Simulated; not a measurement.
`C[OH+][Ga-]([Cl])([Cl])[Cl]`. The species carries charge 0 and has multiplicity 1.

Z-matrix (Å, degrees):
```
C
O 1 1.438
H 1 1.090 2 110.6
H 1 1.088 2 106.2 3 -119.2
H 1 1.090 2 109.0 3 122.7
Ga 2 2.042 1 120.8 3 66.9
H 2 0.964 1 111.4 3 -65.1
Cl 6 2.147 2 95.8 1 -165.6
Cl 6 2.151 2 100.6 1 -47.3
Cl 6 2.139 2 100.7 1 72.3
```

Question: What are the harmonic wavenumbers in cm⁻¹ at PBE0-D4/def2-TZVP (finite differences of forces, unscaled)? (An estimate is asked.)

Answer: Computed: 39, 88, 114, 119, 122, 147, 176, 217, 345, 370, 432, 442, 520, 1034, 1097, 1182, 1357, 1474, 1491, 1498, 3074, 3166, 3185, 3823.

Question: Is this a minimum?

Answer: Yes, all 24 modes are real.

Question: Give the ideal-gas thermochemistry at 298.15 K and 1 bar (rigid rotor, harmonic oscillator; point group C1, symmetry number 1).

Answer: Zero-point energy 152.6 kJ/mol; H(298) − E = 181.1 kJ/mol; entropy 427.2 J/(mol·K), of which translation 175.4, rotation 125.1, vibration 126.6; G(298) − E = 53.7 kJ/mol. Modes under 100 cm⁻¹ are hindered rotations or soft bends, so the harmonic entropy is rough.

Wall times of runs on this molecule (10 atoms): PBE0-D4/def2-TZVP relaxation, 2 min; PBE0-D4/def2-TZVP vibrational analysis, 5.6 min. They ran on 4 threads of Arm Neoverse V1. The hosts were shared, so the times are rough. The program was a development build.
